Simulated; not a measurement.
Species: Ac. Configuration: [Rn] 6d(3/2: 2, 5/2: 0) 7s1 (not the ground configuration).

Calculated with a radial shooting solver on a logarithmic mesh with Libxc functionals: Dirac Kohn-Sham, relativistic LDA (MacDonald-Vosko exchange, VWN5 correlation), spin-unpolarised, spherical densities, finite nucleus; Fermi nuclear charge, rms radius 5.6697 fm.

Energy parts (hartree):
part                       energy
total                 -25700.6828
kinetic                30771.2374
electron-nucleus      -65769.1082
Hartree                 9674.0099
exchange-correlation    -376.8219

Orbitals (lengths in bohr, moments of r in powers of bohr; r(90%) holds 90 % of the orbital's charge):
| orbital | occ. | eigenvalue (hartree) | r(90%) | <1/r> | <r^2> | <r^4> | small-component weight |
|---|---|---|---|---|---|---|---|
| 1s1/2 | 2 | -3893.105 | 0.0266 | 114.9 | 0.0002903 | 2.380e-07 | 1.17e-01 |
| 2s1/2 | 2 | -718.7178 | 0.0942 | 28.87 | 0.004295 | 0.00003279 | 2.74e-02 |
| 2p1/2 | 2 | -693.1906 | 0.0818 | 28.83 | 0.002977 | 0.00001890 | 2.75e-02 |
| 2p3/2 | 4 | -575.5897 | 0.0948 | 21.86 | 0.004144 | 0.00003372 | 2.36e-02 |
| 3s1/2 | 2 | -179.2934 | 0.229 | 10.55 | 0.02774 | 0.001167 | 9.37e-03 |
| 3p1/2 | 2 | -167.5256 | 0.221 | 10.47 | 0.02497 | 0.0009935 | 9.33e-03 |
| 3p3/2 | 4 | -140.6400 | 0.245 | 8.625 | 0.03113 | 0.001516 | 8.17e-03 |
| 3d3/2 | 4 | -121.5095 | 0.220 | 8.536 | 0.02343 | 0.0009664 | 8.08e-03 |
| 3d5/2 | 6 | -115.9251 | 0.227 | 8.150 | 0.02508 | 0.001093 | 7.78e-03 |
| 4s1/2 | 2 | -44.48253 | 0.486 | 4.520 | 0.1297 | 0.02418 | 3.35e-03 |
| 4p1/2 | 2 | -39.20225 | 0.490 | 4.414 | 0.1298 | 0.02479 | 3.26e-03 |
| 4p3/2 | 4 | -32.30089 | 0.540 | 3.775 | 0.1584 | 0.03670 | 2.81e-03 |
| 4d3/2 | 4 | -23.73880 | 0.552 | 3.596 | 0.1592 | 0.03934 | 2.61e-03 |
| 4d5/2 | 6 | -22.45136 | 0.567 | 3.459 | 0.1685 | 0.04397 | 2.50e-03 |
| 4f5/2 | 6 | -11.17581 | 0.587 | 3.180 | 0.1666 | 0.05060 | 2.16e-03 |
| 4f7/2 | 8 | -10.85004 | 0.595 | 3.128 | 0.1714 | 0.05347 | 2.11e-03 |
| 5s1/2 | 2 | -9.52024 | 1.01 | 1.979 | 0.5743 | 0.4648 | 1.04e-03 |
| 5p1/2 | 2 | -7.52038 | 1.07 | 1.868 | 0.6306 | 0.5713 | 9.47e-04 |
| 5p3/2 | 4 | -5.96013 | 1.18 | 1.633 | 0.7725 | 0.8589 | 7.97e-04 |
| 5d3/2 | 4 | -3.02935 | 1.38 | 1.403 | 1.017 | 1.584 | 6.12e-04 |
| 5d5/2 | 6 | -2.80235 | 1.43 | 1.353 | 1.082 | 1.797 | 5.79e-04 |
| 6s1/2 | 2 | -1.44407 | 2.29 | 0.8236 | 2.890 | 12.07 | 2.42e-04 |
| 6p1/2 | 2 | -0.88902 | 2.62 | 0.7217 | 3.718 | 20.76 | 1.89e-04 |
| 6p3/2 | 4 | -0.64470 | 3.00 | 0.6245 | 4.812 | 35.30 | 1.47e-04 |
| 6d3/2 | 2 | -0.07592 | 5.75 | 0.3619 | 15.65 | 488.5 | 4.82e-05 |
| 6d5/2 | 0 | -0.06342 | 6.16 | 0.3392 | 17.88 | 644.3 | 4.21e-05 |
| 7s1/2 | 1 | -0.13560 | 6.51 | 0.2825 | 22.31 | 771.0 | 3.02e-05 |

The highest occupied level is 6d3/2 at -2.066 eV. Summed over all electrons, <r^2> = 107.8 bohr^2, which gives a Langevin (diamagnetic) susceptibility term of -85.4 x 10^-6 cm^3/mol.

The run behind this took 0.17 s of wall time on one thread (processor not recorded).
